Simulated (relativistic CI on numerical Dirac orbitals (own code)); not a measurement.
## Crystal-field levels of Bh5+, 6d2

Calculated by Dirac-Coulomb-Breit CI, separate exchange-only KLI orbitals for each configuration, model QED (radiative potential, 1s self-energy scaled to tabulated hydrogen-like ionisation energies), one configuration in a parametric crystal field, unscaled Slater integrals (own radial code). With so little scaling, terms lie 10 to 35 % too far apart, which can change the order of excited levels.

Field parameters in Wybourne normalisation: Oh B⁴₀ = 21Dq, B⁴₄ = √(5/14) B⁴₀. The field is a parameter set, without covalency.

S is read from ⟨S²⟩ = S(S + 1).

Levels (cm⁻¹, degeneracy): 0 (2), 1254 (3), 12962 (3), 13983 (1), 18943 (3), 21991 (2), 26406 (1), 30040 (3), 31074 (3), 31596 (1), 32354 (2), 37386 (3).

(1) Which field gives this pattern?
A. Oh, 10Dq = 29000 cm⁻¹
B. Oh, 10Dq = 20100 cm⁻¹
C. Oh, 10Dq = 11150 cm⁻¹
D. Oh, 10Dq = 37950 cm⁻¹

Results:

(1) B. Oh, 10Dq = 20100 cm⁻¹, ground level with S = 0.93.
